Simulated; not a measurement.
The numbers below are computed, except where a source is named.
Er, 68 electrons, occupied as [Xe] 4f12 6s2. Level of theory: scalar-relativistic Kohn-Sham, HCTH/407, spin-polarised, spherical densities, point nucleus; open shells are filled with parallel spins first (spin-orbit coupling, left out, can overturn this in heavy ions) (a radial shooting solver on a logarithmic mesh with Libxc functionals).

Unscreened Slater integrals over Kohn-Sham orbitals (cm^-1). They are taken over the spin-up orbitals.

| integral | value |
|---|---|
| F0(6s,6s) | 48561 |
| F0(6s,4f) | 64060 |
| G3(6s,4f) | 1904.3 |
| F0(6s,5p) | 61775 |
| G1(6s,5p) | 4011.7 |
| F0(4f,4f) | 257280 |
| F2(4f,4f) | 119030 |
| F4(4f,4f) | 74096 |
| F6(4f,4f) | 53147 |
| F0(4f,5p) | 160100 |
| F2(4f,5p) | 53976 |
| G2(4f,5p) | 29058 |
| G4(4f,5p) | 22017 |
| F0(5p,5p) | 133370 |
| F2(5p,5p) | 71393 |

Derived for the open shells (J is the average intra-shell exchange parameter used in DFT+U). 4f: F4/F2 = 0.622, F6/F2 = 0.446, J = (286 F2 + 195 F4 + 250 F6)/6435 = 9600 cm^-1.

The run behind this needed 0.36 s of wall time on one thread (processor not recorded).
